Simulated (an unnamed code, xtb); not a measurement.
# Relaxing a trial structure of C2H5MgO

The starting geometry of this gas-phase doublet was built from a drawn formula by distance geometry and a force field; its bonds are those of `OC[CH][MgH]`.

```xyz
9

C    -0.0673   -0.7234   -0.1775
C     0.0809    0.2284    0.9609
Mg    0.4246    2.1834    0.1829
O     1.1143   -0.7276   -0.9410
H     0.9944   -1.3570   -1.6394
H    -0.9087   -0.4558   -0.7949
H    -0.2158   -1.7878    0.2187
H     0.9250   -0.0592    1.6629
H     0.7324    3.8240   -0.5021
```

Task: Where would you expect an optimisation with r2SCAN-D4/def2-SVP to take it?

Result: A new bond forms, giving a structure given below by its coordinates. Contacts that close: Mg3–O4 (3.20 → 2.11 Å).

The energy falls by 1.16 eV over 15 steps:

```csv
step,E − E(last) (eV)
1,1.155
3,0.792
4,0.691
6,0.471
7,0.306
9,0.058
10,0.029
12,0.000
13,0.000
15,0.000
```

Final geometry (Å):

```xyz
9

C     0.0944   -0.7657   -0.0005
C     0.0291    0.2554    1.0701
Mg    0.7595    1.8205   -0.1434
O     0.6138   -0.0158   -1.1631
H     0.7129   -0.5595   -1.9562
H    -0.8872   -1.2025   -0.2854
H     0.7911   -1.6076    0.2032
H    -0.3402   -0.1095    2.0371
H     1.3064    3.3099   -0.7910
```

From the same start GFN2-xTB reaches the same bonding as this run.

No frequencies were run, so the end isn't proven a minimum. Open shells are spin-unrestricted. Run with the unnamed code, 61 s on 2 threads of Arm Neoverse V2 (shared host).
